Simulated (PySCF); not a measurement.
# Removing the step error of a finite difference

System: H4F2Si2 (SMILES F[SiH](F)[SiH3]), singlet, at a GFN2-xTB geometry. Level: PBE/6-31G*, polarisability (PySCF). Sums are taken with unrounded values, so a last digit can differ.

Second differences of the energy in a field along z gave a polarisability along z of 40.133 bohr³ at step 0.005 and 40.161 bohr³ at step 0.02 (atomic units).

**Question.** Extrapolate to zero step.

**Answer.** The leading error of a symmetric difference goes as h², so A(h) = A0 + c h². Then c = (40.161 - (40.133))/(0.02² - 0.005²) = 72.6 (atomic units) and A0 = 40.133 - c × 0.005² = 40.132 bohr³. The analytic value from the same program and level is 40.132 bohr³: the smaller step missed it by 0.002, the extrapolation by 0.000.
